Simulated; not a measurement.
A basis-limit estimate, worked out

An elementary step of CH$_{7}$FOSi, closed shell (CH₆OSi ([CH3][SiH2][OH]) + HF → SiH₃OF ([OH][SiH2][F]) + CH₄; Si–C, H–F broken or loosened, Si–F, C–H formed or tightened). “Start” and “end” are the PBE0-D4/def2-TZVP structures reached by relaxing down either side of its saddle point, with the molecules still in contact.

Basis: def2-TZVPP and def2-QZVPP; cores frozen in the correlated methods.

Energies in eV:

| quantity | end | start |
| --- | --- | --- |
| Hartree–Fock, triple zeta (X = 3) | -13752.86134 | -13751.31897 |
| Hartree–Fock, quadruple zeta (X = 4) | -13753.42115 | -13751.85544 |
| MP2 correlation, X = 3 | -22.20931 | -22.48733 |
| MP2 correlation, X = 4 | -24.02111 | -24.31887 |
| CCSD(T) correlation, X = 3 | -23.90862 | -24.18236 |

**Question.** Work out the step energy at the basis limit: extrapolate Hartree–Fock as E(X) = E∞ + A exp(−7.88 √X) and the MP2 correlation as E(X) = E∞ + B X^−2.97 (the exponents that Neese and Valeev fitted for def2-TZVPP and QZVPP), then add CCSD(T) − MP2 in triple zeta.

**Answer.** Each step is linear, so take the differences first (end − start): Hartree–Fock -1.54237 (X = 3) and -1.56571 (X = 4); MP2 correlation 0.27802 and 0.29776; CCSD(T) correlation 0.27374.
Two points give E∞ = E(4) + w [E(4) − E(3)], with w = 1/(exp(7.88 (2 − √3)) − 1) = 0.1377 for Hartree–Fock and w = 1/((4/3)^2.97 − 1) = 0.7407 for the correlation.
Hartree–Fock: -1.56571 + 0.1377 × (-0.02334) = -1.5689 eV.
MP2 correlation: 0.29776 + 0.7407 × 0.01974 = 0.3124 eV.
CCSD(T) − MP2: 0.27374 − 0.27802 = -0.0043 eV.
Sum: -1.5689 + 0.3124 + (-0.0043) = -1.2608 eV, or -29.07 kcal/mol. Plain CCSD(T) in triple zeta gives -1.2686 eV, so the larger basis shifts the result by 0.0078 eV.

No T1 diagnostic of these runs exceeds 0.012.

Labels in which every atom is bracketed show which atoms are joined, not bond orders.

For scale, one of the runs: CCSD(T)/def2-TZVPP, 233 basis functions, launched by `dft run in.yaml --threads 4 --pin off --events-out ev --progress --plain --max-ram 9574MiB`. The run took 70 s on 4 CPU threads of an Arm Neoverse V2 (shared host), with 4.2 GiB of host memory at its peak.
